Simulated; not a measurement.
Values are calculated unless marked as measured or tabulated.
Coulomb parameter of the 3d shell of the copper ion Cu3+ in the model configuration [Ar] 3d6.5 4p1.5, as a second difference U = [E(n + 1) + E(n - 1) - 2 E(n)] / (1)^2 with all orbitals relaxed. "Bare": the charge of the atom changes with n. "Screened": the 4p shell takes up the change at fixed total charge, which measures U(3d,3d) + U(4p,4p) - 2 U(3d,4p). Code: a radial shooting solver on a logarithmic mesh with Libxc functionals. Model: Dirac Kohn-Sham, LDA (Slater exchange, Perdew-Wang correlation), spin-unpolarised, spherical densities, finite nucleus; open shells are shared between the two j in proportion to 2j + 1; Fermi nuclear charge, rms radius 3.8823 fm. Estimate both.

Answer. U(bare) = 22.255 eV, U(screened by 4p) = 7.308 eV.

Cost: 5 timed runs behind this took 0.08 to 0.09 s of wall time each (median 0.09 s), on one thread (processor not recorded).
